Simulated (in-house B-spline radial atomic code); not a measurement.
Ionisation energies with and without relativity, with size and susceptibility from the Dirac run. Dirac energy differences include first-order Breit, QED and recoil terms. NIST's values go from ground level to ground level; the uncertainty of those that are theory runs from under 0.1 % in few-electron ions to several per cent in heavy many-electron ones. Computed with an all-electron radial atomic-structure program (B-spline basis): non-relativistic Hartree-Fock and Dirac-Hartree-Fock, averages of the configuration (point nuclei without relativity, finite nuclei with it).

For ions that NIST doesn't list, the configuration is carried over from the isoelectronic series.

```tsv
ion	configuration	configuration after	ionisation non-relativistic (eV)	ionisation Dirac Breit and QED (eV)	tabulated value (eV)	tabulated kind	radius at density 0.001 (bohr)	diamagnetic susceptibility (10⁻⁶ cm³/mol)
F	[He] 2s2 2p5	[He] 2s2 2p4	17.124	17.108	17.42282	measured	3.035	-8.1
At	[Xe] 4f14 5d10 6s2 6p5	[Xe] 4f14 5d10 6s2 6p4	9.738	9.836	9.31751	measured	4.668	-60.812
Lr	[Rn] 5f14 7s2 7p1	[Rn] 5f14 7s2	4.023	3.743	4.96	measured	5.359	-84.421
Db	[Rn] 5f14 6d3 7s2	[Rn] 5f14 6d2 7s2	8.605	5.425	6.8	tabulated theory	4.954	-69.823
Sg	[Rn] 5f14 6d4 7s2	[Rn] 5f14 6d3 7s2	?	?	?	semi-empirical	?	?
Hs	[Rn] 5f14 6d6 7s2	[Rn] 5f14 6d5 7s2	?	?	?	semi-empirical	?	?
Fl	[Rn] 5f14 6d10 7s2 7p2	[Rn] 5f14 6d10 7s2 7p1	5.887	6.228	-	-	4.819	-74.59
```

Fill in the row of Sg.

ionisation non-relativistic (eV): 9.737; ionisation Dirac Breit and QED (eV): 6.300; tabulated value (eV): 7.8; radius at density 0.001 (bohr): 4.852; diamagnetic susceptibility (10⁻⁶ cm³/mol): -68.612.

Fill in the row of Hs.

ionisation non-relativistic (eV): 12.027; ionisation Dirac Breit and QED (eV): 8.050; tabulated value (eV): 7.6; radius at density 0.001 (bohr): 4.653; diamagnetic susceptibility (10⁻⁶ cm³/mol): -66.214.

Cost: 28 timed runs behind this took 0.03 to 3.3 s of wall time each (median 0.5 s), on one thread (processor not recorded).
